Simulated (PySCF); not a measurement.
Species: TiCp*Me3, C13H24Ti (singlet state).
SMILES: `C[c]12->[Ti+]345([CH3])([CH3])([CH3])<-[c]1(C)[c]->3(C)[c-]->4(C)[c]->52C`

The closed-shell ground state was solved at several levels (PySCF, density fitting, gas phase, non-relativistic). Isolated species at its PBE0-D3(BJ)/def2-SVP geometry, gas phase.

```csv
level,basis functions,HOMO (eV),LUMO (eV),gap (eV),dipole (D)
PBE/pcSseg-1 (pcSseg-2 on Ti),414,-5.43,-2.09,3.34,2.00
PBE0/pcSseg-1 (pcSseg-2 on Ti),414,-6.47,-1.00,5.47,2.07
```

What might B3LYP/pcSseg-1 (pcSseg-2 on Ti) (414 basis functions) give for the same quantities?

HOMO -6.25 eV, LUMO -1.27 eV, gap 4.98 eV, dipole 2.07 D.

Over all these levels, which gives the widest orbital gap and which the narrowest?

PBE0/pcSseg-1 (pcSseg-2 on Ti) (global hybrid, 25 % exact exchange) has the widest, 5.47 eV, and PBE/pcSseg-1 (pcSseg-2 on Ti) (GGA) the narrowest, 3.34 eV. From the narrowest to the widest the HOMO moves by -1.04 eV and the LUMO by +1.09 eV.

In the pcSseg-1 (pcSseg-2 on Ti) basis, how does the gap go with the fixed share of exact exchange?

PBE (0 %) 3.34 eV; B3LYP (20 %) 4.98 eV; PBE0 (25 %) 5.47 eV. Each rise in the share widens the gap here.

How far do the dipole and the HOMO energy spread over the levels?

The dipole runs from 2.00 to 2.07 D (mean 2.05 D) and the HOMO from -6.47 to -5.43 eV.

Wall time of the runs with 38 atoms in the input: B3LYP/pcSseg-1 Ti:pcSseg-2 NMR shielding, 2.2 min; PBE/pcSseg-1 Ti:pcSseg-2 NMR shielding, 3.1 min; PBE0/pcSseg-1 Ti:pcSseg-2 NMR shielding, 3.1 min. They ran on 2 threads of Intel Xeon at 2.6 GHz. This isn't a like-for-like benchmark. The hosts were shared, so the times are rough.
